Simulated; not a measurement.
H4NSi, SMILES `[NH+][SiH3]` (charge 1, multiplicity 3).

Z-matrix (Å, degrees):
```
Si
H 1 1.4775
H 1 1.4775 2 116.50
H 1 1.4775 2 116.50 3 143.69
N 1 1.8011 2 100.93 3 -108.15
H 5 1.0268 4 145.10 1 179.94
```
Charge +1, spin multiplicity 3.

Frozen-core energies in 6-31g from the program at a geometry from B3LYP-D3(BJ)/def2-TZVP; the HF reference has <S^2> = 2.03 and the T1 diagnostic is 0.021.

| level | energy (Ha) |
|---|---|
| HF | -345.28878 |
| MP2 | -345.39578 |
| CCSD | -345.42884 |

Question: Estimate the energies of CCSD(T), CCSDT, CCSDT(Q) and CCSDTQ, and give each level's difference from CCSDTQ.

Answer: 
| level | energy (Ha) | difference from CCSDTQ (mHa) |
|---|---|---|
| MP2 | -345.39578 | 35.93 |
| CCSD | -345.42884 | 2.88 |
| CCSD(T) | -345.43088 | 0.84 |
| CCSDT | -345.43157 | 0.14 |
| CCSDT(Q) | -345.43171 | 0.01 |
| CCSDTQ | -345.43172 | 0.00 |
